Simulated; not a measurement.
Results of a calculation; reference values are marked as such.
Question: Coulomb parameter of the 3d shell of the zinc ion Zn3+ in the model configuration [Ar] 3d8 4s1, as a second difference U = [E(n + 0.25) + E(n - 0.25) - 2 E(n)] / (0.25)^2 with all orbitals relaxed. "Bare": the charge of the atom changes with n. "Screened": the 4s shell takes up the change at fixed total charge, which measures U(3d,3d) + U(4s,4s) - 2 U(3d,4s). Code: a radial shooting solver on a logarithmic mesh with Libxc functionals. Model: scalar-relativistic Kohn-Sham, PBEsol, spin-unpolarised, spherical densities, finite nucleus; Fermi nuclear charge, rms radius 3.9283 fm. Estimate both.

Answer: U(bare) = 22.529 eV, U(screened by 4s) = 5.840 eV, against the Slater integral F0(3d,3d) = 32.069 eV with frozen orbitals.

Time and hardware: 5 timed runs behind this took 0.12 to 0.16 s of wall time each (median 0.15 s), on one thread (processor not recorded).
